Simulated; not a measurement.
`C[C](=N)[SnH3]` + `N[SiH](O)F` → `CO[SiH](N)F` + `N=[CH][SnH3]`  (substitution at a C–C bond)

Gas-phase electronic energies from the program, PBE0-D4/def2-TZVP geometries. CCSD(T)/CBS adds triple-zeta CCSD(T) − MP2 to the extrapolated MP2 energy (def2 sets, frozen cores). This one scheme is used for every species. DFT in def2-TZVPP. B3LYP here is the variant with VWN-RPA as its local correlation; programs differ in this. def2 core potentials past Kr. For Sn outer-core shells are correlated without core-valence functions, which leaves a few kJ/mol of doubt a bond. One conformer a species, not always the lowest.

| level | ΔE (kcal/mol) | difference from CCSD(T)/CBS |
| --- | --- | --- |
| PBE-D4 | 21.2 | 0.3 |
| r2SCAN-D4 | 21.2 | 0.3 |
| PBE0-D4 | 20.8 | -0.1 |
| B3LYP-D4 | 19.2 | -1.7 |
| ωB97X-V | 18.8 | -2.1 |
| ωB97M-V | 19.6 | -1.3 |
| B2PLYP | 19.7 | -1.2 |
| PBE | 20.8 | -0.1 |
| r2SCAN | 21.2 | 0.3 |
| PBE0 | 20.5 | -0.4 |
| B3LYP | 18.5 | -2.4 |
| HF/def2-TZVPP | 15.8 | -5.1 |
| MP2/def2-TZVPP | 22.2 | 1.3 |
| SCS-MP2/def2-TZVPP | 20.0 | -0.9 |
| CCSD/def2-TZVPP | 19.4 | -1.5 |
| CCSD(T)/def2-TZVPP | 20.1 | -0.8 |
| HF/def2-QZVPP | 15.7 | -5.2 |
| MP2/def2-QZVPP | 22.7 | 1.8 |
| SCS-MP2/def2-QZVPP | 20.5 | -0.4 |
| HF/CBS(def2) | 15.7 | -5.2 |
| MP2/CBS(def2) | 23.0 | 2.1 |
| CCSD/CBS(def2) | 20.2 | -0.7 |
| CCSD(T)/CBS | 20.9 | 0 |

Largest T1 diagnostic among the species: 0.014.

In def2-TZVPP, CCSD(T) changes the Hartree–Fock value by +4.3 kcal/mol (the triples alone add +0.7 kcal/mol) and MP2 changes it by +6.4 kcal/mol.

CCSD(T)/CBS has its own doubt, a few kJ/mol and more with outer-core shells, so smaller differences from it don't rank the levels.

Wall-clock times of runs on species here (8 to 11 atoms): PBE0-D4/def2-TZVPP single point (4 runs), 1.5 to 2.6 s each on 2 to 4 threads; wB97X-V/def2-TZVPP single point (4 runs), 3.8 to 8.5 s each on 2 to 4 threads; CCSD(T)/def2-QZVPP single point, 13 s on one NVIDIA H100 GPU, with 2 threads; PBE0-D4/def2-TZVP vibrational analysis (3 runs), 80 to 99 s each on 2 to 4 threads. They ran on various AMD EPYC and Arm Neoverse processors (where recorded). Some hosts and some GPUs were shared with other jobs. The program was a development build.
